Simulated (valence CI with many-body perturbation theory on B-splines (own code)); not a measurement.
Values are calculated unless marked as measured or tabulated.
## Hyperfine factors and g values of Og LXXXV

Method: valence CI with perturbative core correlation (CI+MBPT): six valence electrons over a frozen Dirac-Fock core [Ar] 3d10, a basis of 9 s, 9 p, 8 d, 6 f, 3 g, 1 h functions for each j, with the one-electron correlation potential Σ1 (screened to all orders), the two-electron term Σ2, the three-electron term Σ3, Breit, model QED; selected single and double excitations, second order for the rest, scaled by the run's own slope (own B-spline code, finite nucleus).

No measured spectrum was set against this ion. As an estimate, large intervals hold to a few tenths of a per cent, small ones and those within an open d or f shell to about a per cent. Among the levels kept, up to 700 cm⁻¹ of a level comes from second order outside the variational space, and about a tenth of that is noise between levels of different J, which matters for small intervals. The start configuration was taken from a lighter ion of the sequence.

A/g_I is the dipole constant over the nuclear g factor μ/I (μ in nuclear magnetons, uniformly magnetised nucleus), B/Q the quadrupole constant per barn. Both hold the static response of the core; the bare values leave it out. Large factors of s and p1/2 electrons are usually good to 5 to 10 %; those of open d and f shells near neutrality can be off by tens of per cent, and small factors of p3/2, d and f electrons come from cancelling terms and can be off by a factor of two or in sign, in half-filled shells by more. B is blank for J = 1/2, where it vanishes, and for nearly pure S terms. Energies count from the lowest level. Levels with J = 0 are left out.

Levels are named by their leading jj configuration (3d3/2^4 stands for four electrons in 3d with j = 3/2), which in mixed levels can hold well under half, so a name can repeat and another be missing.

```
                         Level  E (Ry)      g  A/g_I (MHz)  A/g_I bare  B/Q (MHz/b)  B/Q bare
    (4s^2 4p1/2^2 4p3/2^2) J=2   0.000  1.320       357000      342000        28700     28200
(4s^2 4p1/2^2 4p3/2 4d3/2) J=2  23.801  1.043       277000      270000        -8630     -8450
(4s^2 4p1/2^2 4p3/2 4d3/2) J=1  24.390  1.067       272000      265000      -427000   -419000
(4s^2 4p1/2^2 4p3/2 4d3/2) J=3  24.402  1.060       275000      268000      1060000   1040000
(4s^2 4p1/2^2 4p3/2 4d5/2) J=4  39.977  1.237       174000      169000      1030000   1000000
(4s^2 4p1/2^2 4p3/2 4d5/2) J=2  40.728  1.207        92400       91500      -599000   -586000
(4s^2 4p1/2^2 4p3/2 4d5/2) J=3  42.085  1.216       151000      147000      -109000   -107000
(4s^2 4p1/2^2 4p3/2 4d5/2) J=1  42.663  1.070      -155000     -143000       128000    125000
    (4s^2 4p1/2^2 4d3/2^2) J=2  48.078  0.773       196000      197000          205       163
(4s^2 4p1/2^2 4d3/2 4d5/2) J=3  64.678  1.058       106000      107000         1900       379
(4s^2 4p1/2^2 4d3/2 4d5/2) J=4  64.836  1.029       126000      126000       478000    465000
(4s^2 4p1/2^2 4d3/2 4d5/2) J=2  65.299  1.119        76600       77500      -143000   -141000
(4s^2 4p1/2^2 4d3/2 4d5/2) J=1  65.767  1.491       -31800      -31000        54500     53000
(4s^2 4p1/2^2 4p3/2 4f5/2) J=3  66.652  0.985       124000      125000      -175000   -174000
(4s^2 4p1/2^2 4p3/2 4f5/2) J=2  67.060  0.921        63800       68800      -563000   -553000
(4s^2 4p1/2^2 4p3/2 4f5/2) J=1  67.271  0.481      -205000     -182000        97700     94100
(4s^2 4p1/2^2 4p3/2 4f5/2) J=4  68.021  1.047       145000      144000       705000    686000
(4s^2 4p1/2^2 4p3/2 4f7/2) J=5  72.152  1.187       122000      119000       918000    888000
(4s^2 4p1/2^2 4p3/2 4f7/2) J=3  72.201  1.136        22200       24300      -716000   -707000
(4s^2 4p1/2^2 4p3/2 4f7/2) J=4  72.353  1.154        89400       88100      -267000   -269000
(4s^2 4p1/2^2 4p3/2 4f7/2) J=2  73.317  1.035      -143000     -132000       265000    253000
    (4s^2 4p1/2^2 4d5/2^2) J=4  82.453  1.178        67100       67600       110000    107000
    (4s^2 4p1/2^2 4d5/2^2) J=2  82.839  1.187        64700       65300       -73300    -70900
(4s^2 4p1/2^2 4d3/2 4f5/2) J=4  89.819  0.819        96500      101000       207000    198000
(4s^2 4p1/2^2 4d3/2 4f5/2) J=2  90.366  0.823        51500       57900      -116000   -116000
(4s^2 4p1/2^2 4d3/2 4f5/2) J=3  91.399  0.815        81600       86600       -28400    -31300
(4s^2 4p1/2^2 4d3/2 4f5/2) J=1  92.246  0.876       -85000      -72700        25400     23400
      (4s^2 4p1/2 4p3/2^3) J=1  95.444  1.487     -3470000    -3400000      -455000   -445000
      (4s^2 4p1/2 4p3/2^3) J=2  95.972  1.146      4190000     4090000      -939000   -919000
(4s^2 4p1/2^2 4d3/2 4f7/2) J=4  96.028  1.057        56500       58200       -51300    -58500
(4s^2 4p1/2^2 4d3/2 4f7/2) J=3  96.471  1.135        22200       24400      -133000   -138000
(4s^2 4p1/2^2 4d3/2 4f7/2) J=5  96.749  1.027        73400       75000       195000    182000
(4s^2 4p1/2^2 4d3/2 4f7/2) J=2  97.021  1.300       -64800      -61800        63000     55600
```

The run behind this took 11 min on one thread of Intel Xeon at 2.3 GHz. The host was shared with other jobs, which can slow a run.
